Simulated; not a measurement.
`C[N](C)[GaH2]`. Total charge 0; spin multiplicity 1.

Z-matrix (Å, degrees):
```
C
N 1 1.440
H 1 1.092 2 110.8
H 1 1.100 2 111.5 3 120.2
H 1 1.100 2 111.5 3 -120.2
C 2 1.440 1 112.9 3 180.0
Ga 2 1.820 1 123.6 3 -0.0
H 6 1.092 2 110.8 1 180.0
H 6 1.100 2 111.5 1 59.8
H 6 1.100 2 111.5 1 -59.8
H 7 1.561 2 116.1 1 -180.0
H 7 1.561 2 116.1 1 0.0
```

Problem. What are the harmonic wavenumbers in cm⁻¹ at PBE0-D4/def2-TZVP (finite differences of forces, unscaled)? (Best estimate.)

Solution. The calculation gave: 183, 230, 238, 290, 298, 325, 509, 576, 586, 723, 1026, 1088, 1117, 1163, 1240, 1306, 1439, 1463, 1469, 1477, 1497, 1516, 1994, 1999, 2975, 2981, 3011, 3020, 3114, 3116.

Problem. Is this a minimum?

Solution. Yes, all 30 modes are real.

Problem. Give the ideal-gas thermochemistry at 298.15 K and 1 bar (rigid rotor, harmonic oscillator; point group C2v, symmetry number 2).

Solution. Zero-point energy 251.0 kJ/mol; H(298) − E = 270.6 kJ/mol; entropy 323.7 J/(mol·K), of which translation 168.1, rotation 103.4, vibration 52.1; G(298) − E = 174.1 kJ/mol.

Problem. And at 400, 500, 600, 800 and 1000 K?

Solution. 
```
T (K)  H − E (kJ/mol)  S (J/mol/K)  G − E (kJ/mol)
  400           282.2        356.9           139.4
  500           295.6        386.8           102.2
  600           310.9        414.6            62.1
  800           346.0        464.9           -25.9
 1000           385.9        509.4          -123.5
```

Problem. Rotational constants (cm⁻¹)?

Solution. 0.2969, 0.09782, 0.07566.

Wall times of runs on this molecule (12 atoms): PBE0-D4/def2-TZVP relaxation, 25 s; PBE0-D4/def2-TZVP vibrational analysis, 2.8 min. They ran on 4 threads of Arm Neoverse V1. The hosts were shared with other jobs. The program was a development build.
